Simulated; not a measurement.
Reaction (redistribution): `P[SeH]` + `O=C([SiH3])O[SiH2]F` → `O=C([SiH3])[SeH]` + `F[SiH2]OP`

Gas-phase electronic energies from the program, PBE0-D4/def2-TZVP geometries. CCSD(T)/CBS adds triple-zeta CCSD(T) − MP2 to the extrapolated MP2 energy (def2 sets, frozen cores). Functionals use def2-TZVPP. B3LYP here is the variant with VWN-RPA as its local correlation; programs differ in this. For Se outer-core shells are correlated without core-valence functions, which leaves a few kJ/mol of doubt a bond. Scalar relativity is left out up to krypton. One conformer a species, not always the lowest.

```csv
level,ΔE (kJ/mol),difference from CCSD(T)/CBS
PBE-D4,44.8,0.0
r2SCAN-D4,45.6,0.8
ωB97X-V,53.3,8.5
B2PLYP,41.5,-3.3
PBE,45.6,0.8
B3LYP,40.9,-3.9
MP2/def2-TZVPP,43.8,-1.0
CCSD(T)/def2-TZVPP,45.7,0.9
SCS-MP2/def2-QZVPP,40.1,-4.7
HF/CBS(def2),53.0,8.2
CCSD(T)/CBS,44.8,0
```

Largest T1 diagnostic among the species: 0.015.

In def2-TZVPP, CCSD(T) changes the Hartree–Fock value by −10.0 kJ/mol (the triples alone add −1.9 kJ/mol) and MP2 changes it by −11.8 kJ/mol. From PBE to PBE0 (25 % exact exchange), in def2-TZVPP and without D4, ΔE moves by +8.2 kJ/mol.

CCSD(T)/CBS has its own doubt, a few kJ/mol and more with outer-core shells, so smaller differences from it don't rank the levels.

Wall times of runs on species here (5 to 11 atoms): PBE-D4/def2-TZVPP single point (4 runs), 1.6 to 3 s each; CCSD(T)/def2-TZVPP single point (4 runs), 10 s to 3.6 min each. They ran on 2 to 4 threads of various AMD EPYC, Arm Neoverse and Intel Xeon processors. The hosts were shared, and the program was a development build.
